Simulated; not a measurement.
The numbers below are computed, except where a source is named.
All-electron atom: Cf7+ in [Rn] 5f5.

Level of theory: Dirac Kohn-Sham, BLYP, spin-unpolarised, spherical densities, finite nucleus; open shells fill j = l - 1/2 first; Fermi nuclear charge, rms radius 5.84 fm (estimated from 0.836 A^(1/3) + 0.57 fm) (a radial shooting solver on a logarithmic mesh with Libxc functionals).

Energy parts (hartree):
total: -33065.8172
kinetic: 41977.5811
electron-nucleus: -86367.1509
Hartree: 11860.2000
exchange-correlation: -536.4475

Orbitals (lengths in bohr, moments of r in powers of bohr; <r^-3> diverges for s and p1/2; r(max) is where P^2 peaks; r(90%) holds 90 % of the orbital's charge):
orbital  occ.  eigenvalue (hartree)    r(max)  r(90%)       <r^4>  <r^-3>
1s1/2       2             -4969.395  0.007213  0.0231   1.392e-07       -
2s1/2       2             -954.3577   0.04398  0.0814  0.00001824       -
2p1/2       2             -923.7632   0.03075  0.0700  0.00001018       -
2p3/2       4             -730.2200   0.04049  0.0848  0.00002157   44570
3s1/2       2             -248.6936    0.1246   0.198   0.0006474       -
3p1/2       2             -234.4200    0.1148   0.190   0.0005408       -
3p3/2       4             -189.0921    0.1340   0.217   0.0009323   11370
3d3/2       4             -166.4808    0.1025   0.193   0.0005800    2037
3d5/2       6             -157.6381    0.1075   0.201   0.0006748    1506
4s1/2       2             -68.55379    0.2764   0.414     0.01272       -
4p1/2       2             -61.93514    0.2715   0.414     0.01270       -
4p3/2       4             -49.73638    0.3080   0.467     0.02063    3109
4d3/2       4             -39.22888    0.2948   0.471     0.02083   530.2
4d5/2       6             -37.03899    0.3050   0.486     0.02370   380.6
4f5/2       6             -23.20192    0.2554   0.482     0.02264   97.75
4f7/2       8             -22.60118    0.2598   0.489     0.02406   90.67
5s1/2       2             -18.64926    0.5642   0.829      0.2088       -
5p1/2       2             -15.93685    0.5762   0.861      0.2413       -
5p3/2       4             -12.79804    0.6486   0.971      0.3906   799.0
5d3/2       4              -8.78677    0.6876    1.08      0.5866   117.8
5d5/2       6              -8.30873    0.7100    1.12      0.6705   83.47
6s1/2       2              -5.52134     1.150    1.71       3.784       -
6p1/2       2              -4.61840     1.226    1.85       5.189       -
6p3/2       4              -3.95351     1.388    2.09       8.394   167.9
5f5/2       5              -3.83199    0.8269    1.49       2.107   13.56
5f7/2       0              -3.75163    0.8407    1.52       2.260   12.43

The highest occupied level is 5f5/2 at -104.27 eV. The electron density at the nucleus is 1.028e+07 e/bohr^3. For comparison, the ionisation energy in NIST's Atomic Spectra Database is 113 eV (theoretical). In exact Kohn-Sham theory the highest level is minus the ionisation energy, but local and semilocal functionals leave it too shallow, through self-interaction and a potential that decays too fast; potentials with the right tail come closer. The density falls to 0.001 e/bohr^3 at r = 2.92 bohr.

Beside tabulated values, note that spin-unpolarised runs miss the spin-polarisation part of the exchange energy of open shells.

Run time: the calculation behind this needed 0.2 s on one thread (processor not recorded).
